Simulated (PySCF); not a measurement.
# Potential energy of AcSi along the bond

Set-up: basis Ac ANO-RCC-VDZP, Si ANO-RCC-VDZP; spin-free X2C with a Gaussian nucleus; PySCF 2.14. Energies in eV from Ac (6d1 7s2) + Si in their ground configurations at the same level. State: quartet, about 0.1 electrons in the 5f shell (Mulliken).

All columns are PBE0. A positive dipole means Ac(−)Si(+).

```json
{"R (Å)": "2.527", "E (eV)": "-1.769", "μ (D)": "-3.22", "Mulliken charge on Ac (basis-dependent)": "0.12", "HOMO (eV)": "-4.21", "LUMO (eV)": "-2.69", "Mayer bond order": "2.23", "⟨S²⟩": "3.80"}
{"R (Å)": "2.644", "E (eV)": "-2.218", "μ (D)": "-3.46", "Mulliken charge on Ac (basis-dependent)": "0.12", "HOMO (eV)": "-4.29", "LUMO (eV)": "-2.55", "Mayer bond order": "2.13", "⟨S²⟩": "3.80"}
{"R (Å)": "2.762", "E (eV)": "-2.462", "μ (D)": "-3.61", "Mulliken charge on Ac (basis-dependent)": "0.13", "HOMO (eV)": "-4.37", "LUMO (eV)": "-2.44", "Mayer bond order": "2.01", "⟨S²⟩": "3.81"}
{"R (Å)": "2.850", "E (eV)": "-2.547", "μ (D)": "-3.69", "Mulliken charge on Ac (basis-dependent)": "0.14", "HOMO (eV)": "-4.43", "LUMO (eV)": "-2.37", "Mayer bond order": "1.92", "⟨S²⟩": "3.81"}
{"R (Å)": "2.938", "E (eV)": "-2.570", "μ (D)": "-3.77", "Mulliken charge on Ac (basis-dependent)": "0.15", "HOMO (eV)": "-4.46", "LUMO (eV)": "-2.32", "Mayer bond order": "1.83", "⟨S²⟩": "3.82"}
{"R (Å)": "3.026", "E (eV)": "-2.546", "μ (D)": "-3.86", "Mulliken charge on Ac (basis-dependent)": "0.16", "HOMO (eV)": "-4.48", "LUMO (eV)": "-2.30", "Mayer bond order": "1.74", "⟨S²⟩": "3.82"}
{"R (Å)": "3.144", "E (eV)": "-2.463", "μ (D)": "-4.02", "Mulliken charge on Ac (basis-dependent)": "0.18", "HOMO (eV)": "-4.51", "LUMO (eV)": "-2.30", "Mayer bond order": "1.63", "⟨S²⟩": "3.82"}
{"R (Å)": "3.291", "E (eV)": "-2.305", "μ (D)": "-4.30", "Mulliken charge on Ac (basis-dependent)": "0.21", "HOMO (eV)": "-4.55", "LUMO (eV)": "-2.29", "Mayer bond order": "1.49", "⟨S²⟩": "3.81"}
{"R (Å)": "3.467", "E (eV)": "-2.073", "μ (D)": "-4.71", "Mulliken charge on Ac (basis-dependent)": "0.24", "HOMO (eV)": "-4.59", "LUMO (eV)": "-2.27", "Mayer bond order": "1.36", "⟨S²⟩": "3.81"}
```

A fit through these points gives, at Re = 2.933 Å, μ = -3.76 D and dμ/dR = -0.956 D/Å; the reduced mass is 24.91 u.

Q: How strong is the fundamental in the double-harmonic approximation, I = 42.26·(dμ/dR)²/μred km/mol?

A: I = 42.26·(-0.956)²/24.91 = 1.55 km/mol at PBE0.

Spin–orbit coupling is left out, which matters for elements this heavy, above all for dissociation energies. The state is the lowest single determinant that the PBE0 search found; with open d or f shells the true ground state can be another one.
